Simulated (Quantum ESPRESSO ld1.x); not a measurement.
The numbers below are computed, except where a source is named.
U2+, configuration [Rn] 5f4.

Level of theory: scalar-relativistic Kohn-Sham, LDA (Slater exchange, Perdew-Zunger correlation), spin-polarised, spherical densities, point nucleus; open shells are filled with parallel spins first (ld1.x of Quantum ESPRESSO 7.5).

Energy parts (eV):
total: -760953.3
kinetic: 895891.2
electron-nucleus: -1926876.9
Hartree: 282495.6
exchange-correlation: -12463.3

Orbitals (lengths in bohr, moments of r in powers of bohr):
| orbital | occ. | eigenvalue (eV) | <r^4> |
|---|---|---|---|
| 1s up | 1 | -116034 | 1.955e-07 |
| 1s down | 1 | -116034 | 1.955e-07 |
| 2s up | 1 | -21703.6 | 0.00002679 |
| 2s down | 1 | -21703.5 | 0.00002679 |
| 2p up | 3 | -18027.2 | 0.00002443 |
| 2p down | 3 | -18027.2 | 0.00002443 |
| 3s up | 1 | -5485.70 | 0.0009461 |
| 3s down | 1 | -5485.40 | 0.0009461 |
| 3p up | 3 | -4465.86 | 0.001130 |
| 3p down | 3 | -4465.55 | 0.001130 |
| 3d up | 5 | -3582.95 | 0.0008718 |
| 3d down | 5 | -3582.70 | 0.0008717 |
| 4s up | 1 | -1403.40 | 0.01916 |
| 4s down | 1 | -1403.17 | 0.01916 |
| 4p up | 3 | -1070.39 | 0.02668 |
| 4p down | 3 | -1070.18 | 0.02667 |
| 4d up | 5 | -736.151 | 0.03355 |
| 4d down | 5 | -735.923 | 0.03353 |
| 4f up | 7 | -381.607 | 0.03882 |
| 4f down | 7 | -381.284 | 0.03873 |
| 5s up | 1 | -319.349 | 0.3473 |
| 5s down | 1 | -318.291 | 0.3453 |
| 5p up | 3 | -216.368 | 0.5781 |
| 5p down | 3 | -214.995 | 0.5739 |
| 5d up | 5 | -108.589 | 1.216 |
| 5d down | 5 | -106.872 | 1.207 |
| 5f up | 4 | -14.2458 | 19.03 |
| 5f down | 0 | -12.4857 | 23.73 |
| 6s up | 1 | -59.1333 | 8.613 |
| 6s down | 1 | -57.2349 | 8.819 |
| 6p up | 3 | -34.8635 | 21.10 |
| 6p down | 3 | -33.3277 | 22.19 |

The highest occupied level is 5f up at -14.246 eV. The density falls to 0.001 e/bohr^3 at r = 3.83 bohr. Summed over all electrons, <r^2> = 58.12 bohr^2, which gives a Langevin (diamagnetic) susceptibility term of -46 x 10^-6 cm^3/mol. Spin moment in Bohr magnetons: 4.

Time and hardware: the calculation behind this took 0.91 s (wall time) on one thread (processor not recorded).
